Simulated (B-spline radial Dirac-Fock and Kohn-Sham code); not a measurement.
## Form factor and incoherent scattering function of Th³⁹⁺

System: thorium as Th³⁹⁺ in the configuration [Kr] 4d10 4f5.

Model: relativistic Hartree-Fock (Dirac-Fock) wave functions, averaged over the configuration. Program: a radial finite-basis atomic code. f₀ is the Fourier transform of the spherical electron density, S the Waller-Hartree incoherent function, and s = sin θ/λ.

```csv
s (Å⁻¹),f₀,S
0,51.000,0.000
0.04,50.960,0.030
0.05,50.938,0.047
0.06,50.910,0.068
0.07,50.878,0.092
0.1,50.751,0.187
0.12,50.642,0.269
0.15,50.443,0.418
0.2,50.016,0.737
0.25,49.475,1.138
0.32,48.537,1.826
0.4,47.231,2.770
0.51,45.088,4.286
0.65,41.928,6.453
0.83,37.483,9.392
1.06,31.816,13.052
1.35,25.624,17.218
1.71,20.138,21.692
2.18,16.035,26.593
2.77,13.115,31.349
3.53,10.083,35.612
4.49,7.115,39.248
5.72,5.216,42.433
```

f₀ starts at the number of electrons, 51, and has fallen to half at s ≈ 1.36 Å⁻¹. The sum of ⟨r²⟩ over the electrons is 3.388 bohr².

Values without a named source are computed, but for edge energies of neutral atoms, which are taken from tables.
